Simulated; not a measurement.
Reactions of C2H5BS, SMILES `BC(=C)S`.

Gas-phase electronic energies from the program, PBE0-D4/def2-TZVP geometries. CCSD(T)/CBS is the MP2 limit (def2-TZVPP, def2-QZVPP) plus CCSD(T) − MP2 in def2-TZVPP, frozen cores. This one scheme is used for every species, atoms too. DFT in def2-TZVPP. No spin–orbit coupling; open shells (•) take unrestricted orbitals. Spin–orbit coupling would lower the free atoms: a little for B, C, S. One conformer a species, not always the lowest.

| reaction | r2SCAN-D4 (kJ/mol) | MP2/CBS(def2) (kJ/mol) | CCSD(T)/CBS(def2) (kJ/mol) |
| --- | --- | --- | --- |
| `BC(=C)S` → B• + 2 C• + 5 H• + S• | 3373 | 3388 | 3337 |
| `BC(=C)S` + CH₃OH → `C=C(S)OC` + BH₃ | 73 | 79 | 79 |
| `BC(=C)S` + `O[Si](O)(O)O` → `BO[Si](O)(O)O` + `C=CS` | -100 | -96 | -98 |
| `BC(=C)S` + `[SiH3][SiH2]Cl` → `B[SiH]([SiH3])Cl` + `C=CS` | 42 | 52 | 45 |
| `BC(=C)S` → `CBC=S` | -38 | -31 | -29 |

Largest T1 diagnostic: 0.019, for `CBC=S`.

Wall-clock times of runs on species here: PBE0-D4/def2-TZVP vibrational analysis (9 runs), 3.5 s to 4.1 min each. They ran on 2 to 4 threads of various Arm Neoverse and Intel Xeon processors (where recorded). Some shared hosts; development build.
